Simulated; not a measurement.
**Cost against result**

Saddle point of CH3BF2, singlet (CH₃BF₂ ([CH3][B]([F])[F]) → CH₂BF ([CH2][B][F]) + HF; bonds formed: F2–H4; bonds broken: B1–F2, C3–H4), PBE0-D4/def2-TZVP structure:

B1  (0.154, -0.186, 0.714)
F2  (1.322, -0.939, -0.386)
C3  (-0.712, 0.399, -0.245)
H4  (0.884, -0.132, -0.819)
F5  (0.667, -0.285, 1.896)
H6  (-0.982, -0.106, -1.167)
H7  (-1.332, 1.251, 0.006)
(Å)

Barriers are electronic and count from the start structure reached by relaxing down the imaginary mode.

Computed with an electronic-structure code (basis: as named in each row); correlated methods freeze the cores. B3LYP uses VWN-RPA correlation. Extrapolation: Hartree–Fock as exp(−7.88 √X), correlation as X^−2.97.

Times are rough, for one single point on 2 threads of a shared host (Arm Neoverse V1).

The estimate by CCSD(T) at an estimated basis limit (MP2 extrapolated from triple and quadruple zeta, plus CCSD(T) − MP2 in triple zeta) is 4.179 eV.

| method | basis | time (s) | barrier (eV) | method less estimate |
| --- | --- | --- | --- | --- |
| HF | STO-3G | under 1 | 6.060 | 1.881 |
| PBE-D4 | STO-3G | under 1 | 4.605 | 0.425 |
| SPW92 | def2-SVP | under 1 | 3.799 | -0.381 |
| B3LYP-D4 | 6-31G | under 1 | 4.253 | 0.074 |
| PBE-D4 | def2-SVP | under 1 | 3.887 | -0.292 |
| PBE0-D4 | def2-SVP | under 1 | 4.154 | -0.026 |
| SPW92 | def2-TZVPP | under 1 | 3.720 | -0.459 |
| PBE-D4 | def2-TZVPP | 1 | 3.820 | -0.359 |
| BLYP-D4 | def2-TZVPP | 2 | 3.883 | -0.296 |
| PBE0-D4 | def2-TZVPP | 2 | 4.081 | -0.099 |
| CCSD(T) | def2-SVP | 2 | 4.358 | 0.178 |
| B3LYP-D4 | def2-TZVPP | 2 | 4.092 | -0.087 |
| BHLYP-D4 | def2-TZVPP | 2 | 4.384 | 0.204 |
| CAM-B3LYP-D4 | def2-TZVPP | 2 | 4.183 | 0.004 |
| r2SCAN-D4 | def2-TZVPP | 3 | 4.044 | -0.136 |
| r2SCAN0-D4 | def2-TZVPP | 3 | 4.207 | 0.027 |
| wB97M-V | def2-SVP | 3 | 4.157 | -0.023 |
| PBE-QIDH | def2-TZVPP | 3 | 4.249 | 0.070 |
| RPA on PBE | def2-TZVPP | 3 | 4.141 | -0.039 |
| B2PLYP | def2-TZVPP | 3 | 4.159 | -0.020 |
| wB97X-V | def2-TZVPP | 6 | 4.208 | 0.029 |
| wB97M-V | def2-TZVPP | 6 | 4.086 | -0.094 |
| B97M-V | def2-TZVPP | 6 | 4.171 | -0.008 |
| MP2 | def2-QZVPP | 11 | 4.158 | -0.021 |
| CCSD(T) | def2-TZVPP | 37 | 4.198 | 0.018 |

All methods are single points on the PBE0-D4 structures.

The T1 diagnostic stays at or below 0.014.

Labels in which every atom is bracketed show which atoms are joined, not bond orders.
